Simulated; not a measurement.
## Nudged elastic band run: BF₂H₃OSi

The input (input.yaml):

```yaml
crystal:
  periodic: [false, false, false]
  atoms:
    - { symbol: F, position_ang: [1.66271, -1.959606, 1.073198] }
    - { symbol: B, position_ang: [0.598784, -1.27623, 0.686963] }
    - { symbol: F, position_ang: [-0.597988, -1.797286, 0.946983] }
    - { symbol: O, position_ang: [0.73267, -0.09988, 0.05588] }
    - { symbol: Si, position_ang: [-0.35545, 1.026197, -0.570013] }
    - { symbol: H, position_ang: [-1.217096, 1.548513, 0.524694] }
    - { symbol: H, position_ang: [0.460205, 2.118611, -1.154578] }
    - { symbol: H, position_ang: [-1.191735, 0.382581, -1.618927] }
basis:
  gaussian: { orbitals: def2-SVP }
hamiltonian:
  xc: b3lyp
  dispersion: d4
neb:
  order_check: false
  images: 5
  f_tol: 0.05
  max_iterations: 34
  final_atoms:
    - { symbol: F, position_ang: [0.33252677, -2.1670635, -0.16477672] }
    - { symbol: B, position_ang: [0.53540721, -1.26684102, 0.79154886] }
    - { symbol: F, position_ang: [1.04286303, -1.69553872, 1.93607895] }
    - { symbol: O, position_ang: [0.24378133, 0.030471, 0.62316786] }
    - { symbol: Si, position_ang: [-0.38433449, 1.03988451, -0.56636459] }
    - { symbol: H, position_ang: [-1.62171158, 1.65936864, -0.02623569] }
    - { symbol: H, position_ang: [0.63206435, 2.08421403, -0.85374045] }
    - { symbol: H, position_ang: [-0.68849662, 0.25840506, -1.79547821] }
  initial_path:
    images:
      - { positions_ang: [[1.66271, -1.959606, 1.073198], [0.598784, -1.27623, 0.686963], [-0.597988, -1.797286, 0.946983], [0.73267, -0.09988, 0.05588], [-0.35545, 1.026197, -0.570013], [-1.217096, 1.548513, 0.524694], [0.460205, 2.118611, -1.154578], [-1.191735, 0.382581, -1.618927]] }
      - { positions_ang: [[1.54871101, -2.00637605, 1.21238827], [0.6350554, -1.22722434, 0.63290986], [-0.26935825, -1.72132298, 0.35417228], [0.60199869, -0.00796352, 0.37477715], [-0.40763891, 0.99954795, -0.47545433], [-1.13897221, 1.79594793, 0.40612486], [0.46104755, 1.79463151, -1.23332159], [-1.33874328, 0.3156595, -1.3273965]] }
      - { positions_ang: [[1.43471202, -2.05314609, 1.35157855], [0.67132681, -1.17821868, 0.57885671], [0.05927149, -1.64535997, -0.23863844], [0.47132739, 0.08395296, 0.6936743], [-0.45982782, 0.97289891, -0.38089566], [-1.06084843, 2.04338286, 0.28755572], [0.4618901, 1.47065202, -1.31206517], [-1.48575157, 0.248738, -1.035866]] }
      - { positions_ang: [[1.32071304, -2.09991614, 1.49076882], [0.70759821, -1.12921302, 0.52480357], [0.38790124, -1.56939695, -0.83144916], [0.34065608, 0.17586944, 1.01257144], [-0.51201673, 0.94624986, -0.286337], [-0.98272464, 2.29081779, 0.16898657], [0.46273264, 1.14667253, -1.39080876], [-1.63275985, 0.1818165, -0.74433549]] }
      - { positions_ang: [[0.99131761, -2.12229859, 0.93892031], [0.65020121, -1.17508902, 0.61371866], [0.60622184, -1.61144421, 0.09106021], [0.3083645, 0.12740329, 0.88277025], [-0.46945598, 0.97746141, -0.37967953], [-1.19572029, 2.08033474, 0.10391248], [0.51917655, 1.45918636, -1.21178599], [-1.31800544, 0.20734602, -1.0947164]] }
      - { positions_ang: [[0.66192219, -2.14468104, 0.38707179], [0.59280421, -1.22096502, 0.70263376], [0.82454243, -1.65349147, 1.01356958], [0.27607291, 0.07893715, 0.75296906], [-0.42689523, 1.00867296, -0.47302206], [-1.40871593, 1.86985169, 0.03883839], [0.57562045, 1.77170019, -1.03276322], [-1.00325103, 0.23287554, -1.44509731]] }
      - { positions_ang: [[0.33252677, -2.1670635, -0.16477672], [0.53540721, -1.26684102, 0.79154886], [1.04286303, -1.69553872, 1.93607895], [0.24378133, 0.030471, 0.62316786], [-0.38433449, 1.03988451, -0.56636459], [-1.62171158, 1.65936864, -0.02623569], [0.63206435, 2.08421403, -0.85374045], [-0.68849662, 0.25840506, -1.79547821]] }
```

Command:

```bash
$ dft run input.yaml --threads 1 --pin off --max-ram 2048MiB --backend cpu --events-out ev --progress --plain --runs-dir out
```

Output, in part (warnings, iteration lines, the closing report on the highest movable image, with atoms numbered from 0):

```
NEB end point (image 0): max|allowed force component| = 7.272e-3 eV/Å (the criterion of neb.relax_end_points is 1.000e-2)
NEB end point (image 6): max|allowed force component| = 1.191e-2 eV/Å (the criterion of neb.relax_end_points is 1.000e-2)
NEB iter   1: max|band force component| = 5.133e2 eV/Å  barrier→ = 161.6595 eV  barrier← = 161.6521 eV  Δτ_max = 0.2000 Å  (186 SCF iters)
NEB iter   2: max|band force component| = 1.750e2 eV/Å  barrier→ = 91.0026 eV  barrier← = 90.9952 eV  Δτ_max = 0.1918 Å  (174 SCF iters)
NEB iter   3: max|band force component| = 1.201e2 eV/Å  barrier→ = 63.7735 eV  barrier← = 63.7662 eV  Δτ_max = 0.1965 Å  (173 SCF iters)
NEB iter   4: max|band force component| = 5.606e1 eV/Å  barrier→ = 37.3765 eV  barrier← = 37.3691 eV  Δτ_max = 0.1923 Å  (197 SCF iters)
NEB iter   5: max|band force component| = 3.643e1 eV/Å  barrier→ = 25.9763 eV  barrier← = 25.9689 eV  Δτ_max = 0.1976 Å  (166 SCF iters)
NEB iter   6: max|band force component| = 2.086e1 eV/Å  barrier→ = 13.5198 eV  barrier← = 13.5124 eV  Δτ_max = 0.1912 Å  (171 SCF iters)
NEB iter   7: max|band force component| = 1.132e1 eV/Å  barrier→ = 7.1089 eV  barrier← = 7.1015 eV  Δτ_max = 0.2000 Å  (167 SCF iters)
NEB iter   8: max|band force component| = 1.259e1 eV/Å  barrier→ = 5.8678 eV  barrier← = 5.8604 eV  Δτ_max = 0.0794 Å  (157 SCF iters)
NEB iter   9: max|band force component| = 8.099e0 eV/Å  barrier→ = 4.0521 eV  barrier← = 4.0448 eV  Δτ_max = 0.0987 Å  (151 SCF iters)
NEB iter  10: max|band force component| = 6.202e0 eV/Å  barrier→ = 2.5548 eV  barrier← = 2.5475 eV  Δτ_max = 0.1954 Å  (138 SCF iters)
NEB iter  11: max|band force component| = 2.045e0 eV/Å  barrier→ = 0.6385 eV  barrier← = 0.6312 eV  Δτ_max = 0.2000 Å  (157 SCF iters)
NEB iter  12: max|band force component| = 5.640e0 eV/Å  barrier→ = 0.5597 eV  barrier← = 0.5523 eV  Δτ_max = 0.1018 Å  (161 SCF iters)
NEB iter  13: max|band force component| = 1.807e0 eV/Å  barrier→ = 0.2502 eV  barrier← = 0.2428 eV  Δτ_max = 0.2000 Å  (136 SCF iters)
NEB iter  14: max|band force component| = 8.982e-1 eV/Å  barrier→ = 0.1503 eV  barrier← = 0.1430 eV  Δτ_max = 0.2000 Å  (148 SCF iters)
NEB iter  15: max|band force component| = 7.993e-1 eV/Å  barrier→ = 0.1353 eV  barrier← = 0.1280 eV  Δτ_max = 0.1138 Å  (147 SCF iters)
NEB iter  16: max|band force component| = 4.700e-1 eV/Å  barrier→ = 0.1212 eV  barrier← = 0.1139 eV  CI = image 5  Δτ_max = 0.0634 Å  (146 SCF iters)
NEB iter  17: max|band force component| = 3.394e-1 eV/Å  barrier→ = 0.1105 eV  barrier← = 0.1032 eV  CI = image 5  Δτ_max = 0.0320 Å  (148 SCF iters)
NEB iter  18: max|band force component| = 2.272e-1 eV/Å  barrier→ = 0.1062 eV  barrier← = 0.0989 eV  CI = image 5  Δτ_max = 0.0643 Å  (151 SCF iters)
NEB iter  19: max|band force component| = 4.370e-1 eV/Å  barrier→ = 0.1000 eV  barrier← = 0.0926 eV  CI = image 5  Δτ_max = 0.0318 Å  (147 SCF iters)
NEB iter  20: max|band force component| = 2.281e-1 eV/Å  barrier→ = 0.0971 eV  barrier← = 0.0897 eV  CI = image 5  Δτ_max = 0.0320 Å  (149 SCF iters)
NEB iter  21: max|band force component| = 2.143e-1 eV/Å  barrier→ = 0.0930 eV  barrier← = 0.0856 eV  CI = image 5  Δτ_max = 0.0319 Å  (149 SCF iters)
NEB iter  22: max|band force component| = 1.548e-1 eV/Å  barrier→ = 0.0895 eV  barrier← = 0.0822 eV  CI = image 5  Δτ_max = 0.0319 Å  (141 SCF iters)
NEB iter  23: max|band force component| = 1.230e-1 eV/Å  barrier→ = 0.0869 eV  barrier← = 0.0795 eV  CI = image 5  Δτ_max = 0.0319 Å  (150 SCF iters)
NEB iter  24: max|band force component| = 9.170e-2 eV/Å  barrier→ = 0.0839 eV  barrier← = 0.0766 eV  CI = image 5  Δτ_max = 0.0319 Å  (132 SCF iters)
NEB iter  25: max|band force component| = 9.343e-2 eV/Å  barrier→ = 0.0811 eV  barrier← = 0.0738 eV  CI = image 5  Δτ_max = 0.0319 Å  (135 SCF iters)
NEB iter  26: max|band force component| = 6.838e-2 eV/Å  barrier→ = 0.0791 eV  barrier← = 0.0718 eV  CI = image 5  Δτ_max = 0.0160 Å  (142 SCF iters)
NEB iter  27: max|band force component| = 8.071e-2 eV/Å  barrier→ = 0.0778 eV  barrier← = 0.0705 eV  CI = image 5  Δτ_max = 0.0080 Å  (133 SCF iters)
NEB iter  28: max|band force component| = 6.612e-2 eV/Å  barrier→ = 0.0771 eV  barrier← = 0.0698 eV  CI = image 5  Δτ_max = 0.0080 Å  (128 SCF iters)
NEB iter  29: max|band force component| = 6.008e-2 eV/Å  barrier→ = 0.0766 eV  barrier← = 0.0693 eV  CI = image 5  Δτ_max = 0.0159 Å  (128 SCF iters)
NEB iter  30: max|band force component| = 5.646e-2 eV/Å  barrier→ = 0.0758 eV  barrier← = 0.0684 eV  CI = image 5  Δτ_max = 0.0319 Å  (136 SCF iters)
NEB iter  31: max|band force component| = 5.213e-2 eV/Å  barrier→ = 0.0750 eV  barrier← = 0.0677 eV  CI = image 5  Δτ_max = 0.0319 Å  (141 SCF iters)
NEB iter  32: max|band force component| = 4.650e-2 eV/Å  barrier→ = 0.0741 eV  barrier← = 0.0668 eV  CI = image 5  Δτ_max = 0.0000 Å  (270 SCF iters)
Total energy: -16081.19528412 eV, -590.9730264657 hartree
Atom 0 at    -0.010143    -2.506021     0.625947 Å, force     0.002883     0.000123    -0.002823 eV/Å
Atom 1 at     0.609582    -1.340907     0.762645 Å, force    -0.028902     0.001060     0.022166 eV/Å
Atom 2 at     1.812048    -1.356924     1.321889 Å, force     0.000226     0.002480     0.004736 eV/Å
Atom 3 at     0.039834    -0.198777     0.372427 Å, force     0.044288    -0.005203    -0.043609 eV/Å
Atom 4 at    -0.476329     1.061992    -0.581152 Å, force    -0.016728     0.000463     0.017090 eV/Å
Atom 5 at    -1.474779     1.838234     0.197587 Å, force     0.000430     0.000443     0.001058 eV/Å
Atom 6 at     0.685781     1.922363    -0.931797 Å, force    -0.000238     0.000337     0.000554 eV/Å
Atom 7 at    -1.093893     0.522939    -1.823346 Å, force    -0.001960     0.000298     0.000828 eV/Å
Dipole moment:    -0.147968     0.333232    -0.203007 e Å
```

The forces met the threshold. Beside the main top the profile has a ripple of under 15 meV (maxima at images 1, 5), which may be a very shallow well or noise. The dihedral F1–B2–O4–Si5 jumps by 95° between images 4 and 5, so the path isn't resolved there. A vibrational analysis at the climbing image gives one clearly imaginary mode, 75i cm⁻¹: a first-order saddle point.

Final band (atoms are numbered from 1 in the order of the input):

```json
{"image": "0", "path coordinate (Å)": "0.00", "energy (kcal/mol)": "0.0", "dihedral F1–B2–O4–Si5 (°)": "180"}
{"image": "1", "path coordinate (Å)": "1.12", "energy (kcal/mol)": "0.2", "dihedral F1–B2–O4–Si5 (°)": "-180"}
{"image": "2", "path coordinate (Å)": "2.23", "energy (kcal/mol)": "0.1", "dihedral F1–B2–O4–Si5 (°)": "-180"}
{"image": "3", "path coordinate (Å)": "3.35", "energy (kcal/mol)": "0.1", "dihedral F1–B2–O4–Si5 (°)": "-179"}
{"image": "4", "path coordinate (Å)": "4.47", "energy (kcal/mol)": "0.2", "dihedral F1–B2–O4–Si5 (°)": "-178"}
{"image": "5", "path coordinate (Å)": "5.59", "energy (kcal/mol)": "1.7", "dihedral F1–B2–O4–Si5 (°)": "-83"}
{"image": "6", "path coordinate (Å)": "6.80", "energy (kcal/mol)": "0.2", "dihedral F1–B2–O4–Si5 (°)": "0"}
```

Time of the run: 10 min on 1 CPU thread of a shared host.
